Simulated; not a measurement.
Geometry (Å), basis def2-SVPD:
```xyz
1

Os     0.00000     0.00000     0.00000
```

Output of a run of the program:

```
Functional definition: HF
integrals: 0.01 GiB planned
208 factors; integrals over basis functions are off by at most 2.7e-4 eV
mean field: 0.05 GiB planned
mean field evaluation 1: about -2437.4070 eV, gradient 1.3e1 eV
mean field evaluation 2: about -2437.4183 eV, gradient 1.3e1 eV
mean field evaluation 4: about -2437.9312 eV, gradient 4.6e-1 eV
mean field evaluation 8: about -2437.9346 eV, gradient 3.5e-2 eV
mean field evaluation 16: about -2437.9346 eV, gradient 1.5e-6 eV
mean field evaluation 32: about -2437.9334 eV, gradient 1.2e-2 eV
mean field evaluation 64: about -2437.9344 eV, gradient 2.3e-1 eV
mean field evaluation 96: about -2437.9346 eV, gradient 5.4e-3 eV
mean field evaluation 128: about -2437.9334 eV, gradient 5.2e-6 eV
mean field evaluation 160: about -2386.2957 eV, gradient 3.1e1 eV
mean field evaluation 192: about -2436.9604 eV, gradient 7.4e-5 eV
mean field evaluation 224: about -2437.9346 eV, gradient 2.0e-3 eV
mean field evaluation 256: about -2437.9333 eV, gradient 1.6e-2 eV
mean field evaluation 288: about -2437.9334 eV, gradient 1.1e-3 eV
mean field evaluation 320: about -2437.9335 eV, gradient 2.4e-3 eV
mean field evaluation 352: about -2436.9603 eV, gradient 9.2e-2 eV
mean field evaluation 384: about -2437.9333 eV, gradient 1.7e-2 eV
mean field evaluation 416: about -2437.8196 eV, gradient 3.0e0 eV
mean field evaluation 448: about -2437.9346 eV, gradient 3.2e-2 eV
mean field -2437.93459567 eV, -89.5924438996 hartree, gradient 1.5e-6 eV, S^2 8.753594; 19 other end points of the search recorded, 0 dependent functions left out
determinant -2437.93459567 eV, -89.5924438996 hartree, with singles and doubles -2440.42585090 eV, -89.6839958406 hartree
determinant -2437.93335207 eV, -89.5923981980 hartree, with singles and doubles -2440.42798570 eV, -89.6840742931 hartree
determinant -2436.96042179 eV, -89.5566436696 hartree, with singles and doubles -2439.74308170 eV, -89.6589045353 hartree
determinant -2437.93459567 eV, -89.5924438996 hartree, with singles and doubles -2440.43250719 eV, -89.6842404547 hartree
determinant -2437.93335207 eV, -89.5923981980 hartree, with singles and doubles -2440.43184052 eV, -89.6842159550 hartree
4 core orbitals not correlated
reference -2437.93459567 eV, -89.5924438996 hartree; 6, 1 occupied and 25, 30 virtual orbitals, 208 factors
second order -2.30003989 eV of doubles, -0.00000000 eV of singles
coupled cluster: 0.06 GiB planned
cycle   1  -2.49791115 eV  change    3.6e-7 eV  update   2.1e-6
perturbative correction -0.02716822 eV, -0.0009984138 hartree
Total energy: -2440.45967505 eV, -89.6852388552 hartree
```

Task: Write an input that produces this run.

Result: Several could match; the one computed here: 
Input:
```yaml
crystal:
  periodic: [false, false, false]
  atoms:
    - {symbol: Os, position_ang: [0.00000000, 0.00000000, 0.00000000]}
basis:
  gaussian:
    orbitals: def2-SVPD
total_charge: 1
magnetization: {spin_polarized: true, initial_magnetization: 5}
correlation: {method: ccsd_t, electrons: outside_noble_gas}
scf: {lower_state_search: full}
```
